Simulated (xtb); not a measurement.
B₂F₃, charge +1, singlet, from a rough starting geometry (a state made from the parent by changing its charge).

xtb was given this input:
```
$ xtb mol.xyz --gfn 2 --chrg 1 --opt vtight --json

# file mol.xyz
5

F      2.26179337    -0.17029697    -0.00805829
B      1.03429575    -0.16841018     0.00157245
B     -0.66270509     0.02783216    -0.01332821
F     -1.09541427     1.25099871     0.08370582
F     -1.46755087    -0.93446119    -0.13529652
```

Problem. Give the HOMO-LUMO gap at the level GFN2-xTB (xtb).

Solution. 3.02 eV

Problem. Give the total energy at the end of the optimisation at the level GFN2-xTB.

Solution. -16.2221 Eh
